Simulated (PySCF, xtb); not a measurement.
In(H)2(Me)(NH3) (CH8InN), SMILES N.[CH3][InH2] (of its parts, which are bonded in the computed structure), neutral, multiplicity 1.

Harmonic wavenumbers (cm⁻¹) from GFN2-xTB in xtb at its own minimum, in rising order: 58, 74, 76, 211, 234, 303, 321, 435, 467, 503, 639, 659, 679, 1180, 1246, 1452, 1463, 1503, 1508, 1509, 1586, 2960, 2963, 2972, 3387, 3402, 3406.

Problem. What does PBE-D3(BJ)/def2-SVP in PySCF 2.14.0 give at its own minimum? (Estimate from the structure and the level; the computed values follow.)

Solution. 46, 62, 93, 267, 269, 327, 416, 468, 543, 562, 591, 671, 694, 1099, 1131, 1385, 1390, 1580, 1581, 1663, 1669, 2972, 3076, 3079, 3395, 3524, 3525. Paired by order, the mean absolute difference is 63 cm⁻¹ and the zero-point energies are 50.3 and 51.6 kcal/mol.
